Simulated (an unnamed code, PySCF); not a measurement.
Complex: CHN (SMILES C#N) (first 3 atoms) with GeH4 (SMILES [GeH4]); geometry from B3LYP-D3(BJ)/def2-TZVP.
(charge 0, multiplicity 1):
```xyz
8

C     -0.1556    -0.0408     0.5189
N     -0.3097     0.4319    -0.5140
H     -0.0117    -0.4775     1.4829
Ge     0.1191     0.0050     4.7260
H     -0.5321     1.2397     4.0874
H     -0.7960    -0.5727     5.8121
H      1.4841     0.3764     5.3179
H      0.3257    -1.0618     3.6321
```

Counterpoise-corrected where a basis set is named; no monomer relaxation.

Cores are frozen in the correlated methods. Filled d and f shells under p-block atoms count as core. CBS: X⁻³ extrapolation of the correlation energy, Hartree–Fock from the larger set.

Run with the unnamed code; PySCF for the dispersion terms. Values without a source in brackets are computed.

The comparison value is -33.7 meV (MP2/CBS(aug-cc-pVTZ, aug-cc-pVQZ) + ΔCCSD(T)/aug-cc-pVDZ). It is a level with limits of its own, not the exact answer.

Problem. Order these levels by how close they come to the comparison value for the interaction energy, closest first: BLYP/def2-TZVPPD, BLYP-D3(BJ)/def2-TZVPPD, SVWN5/def2-TZVPPD, BHLYP-D4/def2-TZVPPD. Give each level's value less the comparison value.

Solution. BHLYP-D4/def2-TZVPPD (-2.5 meV), BLYP-D3(BJ)/def2-TZVPPD (-9.3 meV), SVWN5/def2-TZVPPD (-31.5 meV), BLYP/def2-TZVPPD (41.6 meV)
